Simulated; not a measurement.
Reactions of CH7FGeO2Si, SMILES `CO[SiH](F)[O][GeH3]`.

Calculated with an electronic-structure code (gas phase, PBE0-D4/def2-TZVP geometries, no zero-point term in ΔE). CBS: MP2 limit from def2 TZ/QZ plus the TZ coupled-cluster correction, frozen cores. This one scheme is used for every species. DFT in def2-TZVPP. Elements past krypton have def2 core potentials. For Ge, I, Se, Sn, Zr outer-core shells are correlated without core-valence functions, which leaves a few kJ/mol of doubt a bond. Scalar relativity is left out up to krypton. Each species was taken in one conformer, which may not be the lowest.

```json
{"reaction": "`CO[SiH](F)[O][GeH3]` + CH₃OH → `CO[SiH](F)OC` + `[OH][GeH3]`", "CCSD(T)/CBS(def2) (eV)": "0.22"}
{"reaction": "`CO[SiH](F)[O][GeH3]` + `[NH2][Zr]([OH])([F])[F]` → `F[SiH](F)[O][GeH3]` + `C[O][Zr]([NH2])([OH])[F]`", "CCSD(T)/CBS(def2) (eV)": "-0.03"}
{"reaction": "`CO[SiH](F)[O][GeH3]` + `[OH][SnH2][F]` → `O[SiH](F)[O][GeH3]` + `C[O][SnH2][F]`", "CCSD(T)/CBS(def2) (eV)": "?"}
{"reaction": "`CO[SiH](F)[O][GeH3]` + `O[SiH](F)F` → `F[SiH](F)[O][GeH3]` + `CO[SiH](O)F`", "CCSD(T)/CBS(def2) (eV)": "0.00"}
{"reaction": "`CO[SiH](F)[O][GeH3]` + `C[SiH](O)O` → `CO[SiH](C)F` + `O[SiH](O)[O][GeH3]`", "CCSD(T)/CBS(def2) (eV)": "0.00"}
{"reaction": "`CO[SiH](F)[O][GeH3]` + `BNC=C` → `B[N]([GeH3])C=C` + `CO[SiH](O)F`", "CCSD(T)/CBS(def2) (eV)": "0.40"}
{"reaction": "`CO[SiH](F)[O][GeH3]` + `CI` → `[GeH3][I]` + `CO[SiH](F)OC`", "CCSD(T)/CBS(def2) (eV)": "?"}
{"reaction": "`CO[SiH](F)[O][GeH3]` + CH₃SH → `CO[SiH](F)SC` + `[OH][GeH3]`", "CCSD(T)/CBS(def2) (eV)": "0.78"}
{"reaction": "`CO[SiH](F)[O][GeH3]` + `C[CH](Cl)[GeH3]` → `CO[SiH2][O][GeH3]` + `C[CH](Cl)[GeH2][F]`", "CCSD(T)/CBS(def2) (eV)": "1.14"}
{"reaction": "`CO[SiH](F)[O][GeH3]` + `C[SeH]` → `CO[SiH](F)[Se]C` + `[OH][GeH3]`", "CCSD(T)/CBS(def2) (eV)": "?"}
```

Q: Fill in the missing values. (Estimate.)

A: the program gave: `CO[SiH](F)[O][GeH3]` + `[OH][SnH2][F]` → `O[SiH](F)[O][GeH3]` + `C[O][SnH2][F]`: +0.02 eV; `CO[SiH](F)[O][GeH3]` + `CI` → `[GeH3][I]` + `CO[SiH](F)OC`: +0.13 eV; `CO[SiH](F)[O][GeH3]` + `C[SeH]` → `CO[SiH](F)[Se]C` + `[OH][GeH3]`: +0.80 eV.

Largest T1 diagnostic: 0.017, for `[NH2][Zr]([OH])([F])[F]`.

Wall-clock times of runs on species here (5 to 13 atoms): PBE0-D4/def2-TZVPP single point (26 runs), 0.35 to 9 s each on 2 to 4 threads, plus one NVIDIA H100 GPU for 7 of the runs; CCSD(T)/def2-TZVPP single point (26 runs), 1.4 s to 6.3 min each on 2 to 4 threads, plus one NVIDIA H100 GPU for 10 of the runs; PBE0-D4/def2-TZVP relaxation (26 runs), 2.2 s to 2.6 min each on 2 to 4 threads, plus one NVIDIA H100 GPU for 9 of the runs; PBE0-D4/def2-TZVP vibrational analysis (17 runs), 7.5 s to 3.6 min each on 2 to 4 threads, plus one NVIDIA H100 GPU for one of the runs. They ran on various AMD EPYC, Arm Neoverse and Intel Xeon processors (where recorded). Some hosts and some GPUs were shared, and the program was a development build.
